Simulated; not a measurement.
Species: neutral iridium. Configuration: [Xe] 4f14 5d8 6s1 (not the ground configuration).

Calculated with a radial shooting solver on a logarithmic mesh with Libxc functionals: scalar-relativistic Kohn-Sham, PBE, spin-polarised, spherical densities, finite nucleus; open shells are filled with parallel spins first (spin-orbit coupling, left out, can overturn this in heavy ions); Fermi nuclear charge, rms radius 5.4032 fm.

Energy parts (hartree):
| part | energy |
|---|---|
| total | -17824.1547 |
| kinetic | 19807.2523 |
| electron-nucleus | -44228.8127 |
| Hartree | 6943.5837 |
| exchange-correlation | -346.1780 |

Orbitals (lengths in bohr, moments of r in powers of bohr; r(max) is where P^2 peaks):
orbital,occ.,eigenvalue (hartree),r(max),<r^2>,<r>
1s up,1,-2796.539,0.01082,0.0004196,0.01744
1s down,1,-2796.538,0.01082,0.0004196,0.01744
2s up,1,-489.1593,0.06230,0.006419,0.07362
2s down,1,-489.1551,0.06230,0.006419,0.07362
2p up,3,-425.0677,0.05138,0.005363,0.06624
2p down,3,-425.0643,0.05138,0.005363,0.06624
3s up,1,-114.3349,0.1757,0.04149,0.1905
3s down,1,-114.3332,0.1757,0.04149,0.1905
3p up,3,-95.58410,0.1745,0.04244,0.1913
3p down,3,-95.58225,0.1745,0.04244,0.1913
3d up,5,-74.91074,0.1421,0.03516,0.1733
3d down,5,-74.90767,0.1421,0.03516,0.1733
4s up,1,-24.31187,0.3972,0.2023,0.4234
4s down,1,-24.30760,0.3973,0.2023,0.4234
4p up,3,-18.15961,0.4174,0.2307,0.4505
4p down,3,-18.15556,0.4175,0.2307,0.4505
4d up,5,-10.59410,0.4262,0.2648,0.4784
4d down,5,-10.58936,0.4262,0.2646,0.4783
4f up,7,-2.18739,0.3951,0.3524,0.5359
4f down,7,-2.17996,0.3950,0.3505,0.5349
5s up,1,-3.51544,0.8917,1.080,0.9808
5s down,1,-3.48418,0.8903,1.074,0.9781
5p up,3,-1.93728,1.005,1.474,1.141
5p down,3,-1.89674,1.003,1.462,1.136
5d up,5,-0.22078,1.319,3.888,1.786
5d down,3,-0.16610,1.310,3.987,1.799
6s up,1,-0.22335,2.438,10.04,2.956
6s down,0,-0.17391,2.474,10.96,3.075
6p up,0,-0.04383,3.569,27.24,4.778

The highest occupied level is 5d down at -4.520 eV. The configuration is held as typed, so some empty levels lie below it. The density falls to 0.001 e/bohr^3 at r = 4.42 bohr. The electron density at the nucleus is 1.948e+06 e/bohr^3 (large components only). Summed over all electrons, <r^2> = 62.50 bohr^2, which gives a Langevin (diamagnetic) susceptibility term of -49.5 x 10^-6 cm^3/mol. Spin moment in Bohr magnetons: 3.

The calculation behind this took 0.26 s of wall time on one thread (processor not recorded).
